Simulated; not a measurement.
Reactions of `OCBBr`.

Isolated molecules relaxed with PBE0-D4/def2-TZVP; ΔE leaves out vibrations. CCSD(T)/CBS is the MP2 limit (def2-TZVPP, def2-QZVPP) plus CCSD(T) − MP2 in def2-TZVPP, frozen cores. This one scheme is used for every species. Functionals use def2-TZVPP. For Br, Ga, Ge, Se outer-core shells are correlated without core-valence functions, which leaves a few kJ/mol of doubt a bond. Scalar relativity is left out up to krypton. One conformer a species, not always the lowest. Close contacts that the SMILES don't draw, and that count in the energies: O···Ga 2.46 Å in `[CH3][GaH][BH]CO`; O···B 1.68 Å in `BCO`.

```
                                                   reaction  CCSD(T)/CBS(def2) (kcal/mol)
     `OCBBr` + `[CH3][GaH][F]` → `[CH3][GaH][BH]CO` + `FBr`                         106.7
                `OCBBr` + `B[Se]C=C` → `BBBr` + `C=C[Se]CO`                             ?
`OCBBr` + `C#[C][GeH2][CH3]` → `C#CBCO` + `[CH3][GeH2][Br]`                          -6.9
                        `OCBBr` + `C=CF` → `OCBF` + `C=CBr`                         -17.1
      `OCBBr` + `[Cl][GaH][Cl]` → `OCBCl` + `[Cl][GaH][Br]`                          -3.9
                          `OCBBr` + `BCO` → `BCOCO` + `BBr`                           9.6
                     `OCBBr` + `C=C=S` → `S=C=CBBr` + CH₃OH                             ?
                               `OCBBr` + H₂O → `OBCO` + HBr                         -11.3
```

(1) Fill in the missing values. (Best estimate.)

Largest T1 diagnostic: 0.017, for `C=C=S`.

Answers

(1) Computed: `OCBBr` + `B[Se]C=C` → `BBBr` + `C=C[Se]CO`: +34.9 kcal/mol; `OCBBr` + `C=C=S` → `S=C=CBBr` + CH₃OH: -13.6 kcal/mol.

Wall times of runs on species here (2 to 13 atoms): PBE0-D4/def2-TZVPP single point (25 runs), 0.2 to 9.5 s each on 2 to 4 threads, plus one NVIDIA H100 GPU for one of the runs; PBE0-D4/def2-TZVP vibrational analysis (22 runs), 0.8 s to 8.1 min each on 2 to 4 threads. They ran on various AMD EPYC and Arm Neoverse processors (where recorded). Some hosts and some GPUs were shared with other jobs. The program was a development build.
